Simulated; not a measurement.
Reactions of CH8AlNSi2, SMILES `[SiH3][SiH2][N]1[CH2][AlH]1`.

Computed with an electronic-structure code on PBE0-D4/def2-TZVP structures; ΔE is electronic, products minus reactants. CCSD(T)/CBS is the MP2 limit (def2-TZVPP, def2-QZVPP) plus CCSD(T) − MP2 in def2-TZVPP, frozen cores. This one scheme is used for every species, atoms too. Functionals use def2-TZVPP. No spin–orbit coupling; open shells (•) take unrestricted orbitals. Spin–orbit coupling would lower the free atoms: a little for Al, C, Si. Elements past krypton have def2 core potentials. Bonds to Te are less sure, by a few kJ/mol each and by 10 to 20 or more in all where they break to atoms, as the def2 sets lack core-valence functions. Each species was taken in one conformer, which may not be the lowest.

| reaction | CCSD(T)/CBS(def2) (kcal/mol) |
| --- | --- |
| `[SiH3][SiH2][N]1[CH2][AlH]1` + `OB(O)O[SiH3]` → `OB(O[SiH3])O[SiH3]` + `[SiH3][N]1[CH2][AlH]1` | ? |
| `[SiH3][SiH2][N]1[CH2][AlH]1` + `O[SiH2]S` → `[SiH3][SiH2]O[SiH2]S` + `[CH2]1[NH][AlH]1` | ? |
| `[SiH3][SiH2][N]1[CH2][AlH]1` + `N[SiH2]F` → `F[SiH2]N[SiH3]` + `[SiH3][N]1[CH2][AlH]1` | -12.7 |
| `[SiH3][SiH2][N]1[CH2][AlH]1` + `O=CO` → `O=CO[SiH2][SiH3]` + `[CH2]1[NH][AlH]1` | -2.2 |
| `[SiH3][SiH2][N]1[CH2][AlH]1` + `[NH2][AlH][OH]` → `[NH2][AlH][O][SiH2][SiH3]` + `[CH2]1[NH][AlH]1` | -8.6 |
| `[SiH3][SiH2][N]1[CH2][AlH]1` + `NC(N)=O` → `NC(=O)N[SiH3]` + `[SiH3][N]1[CH2][AlH]1` | -13.1 |
| `[SiH3][SiH2][N]1[CH2][AlH]1` + `OCO` → `OC(O)[SiH2][SiH3]` + `[CH2]1[NH][AlH]1` | 23.4 |
| `[SiH3][SiH2][N]1[CH2][AlH]1` + H₂Te → `[SiH3][SiH2][TeH]` + `[CH2]1[NH][AlH]1` | 0.5 |
| `[SiH3][SiH2][N]1[CH2][AlH]1` → `[SiH3][N]1[CH2][AlH]1` + `[SiH2]` | 56.2 |
| `[SiH3][SiH2][N]1[CH2][AlH]1` → Al• + C• + 8 H• + N• + 2 Si• | ? |

(1) Fill in the missing values. (Estimate.)

Largest T1 diagnostic: 0.018, for Al•.

Answers

(1) Computed: `[SiH3][SiH2][N]1[CH2][AlH]1` + `OB(O)O[SiH3]` → `OB(O[SiH3])O[SiH3]` + `[SiH3][N]1[CH2][AlH]1`: -18.4 kcal/mol; `[SiH3][SiH2][N]1[CH2][AlH]1` + `O[SiH2]S` → `[SiH3][SiH2]O[SiH2]S` + `[CH2]1[NH][AlH]1`: -6.8 kcal/mol; `[SiH3][SiH2][N]1[CH2][AlH]1` → Al• + C• + 8 H• + N• + 2 Si•: +977.2 kcal/mol.

Wall times of runs on species here (3 to 13 atoms): PBE0-D4/def2-TZVPP single point (20 runs), 0.25 to 6 s each on 2 to 4 threads, plus one NVIDIA H100 GPU for one of the runs; PBE0-D4/def2-TZVP vibrational analysis (13 runs), 0.9 s to 3.4 min each on 2 to 4 threads, plus one NVIDIA H100 GPU for one of the runs. They ran on various AMD EPYC and Arm Neoverse processors (where recorded). Some hosts and some GPUs were shared, so the times are rough. The program was a development build.
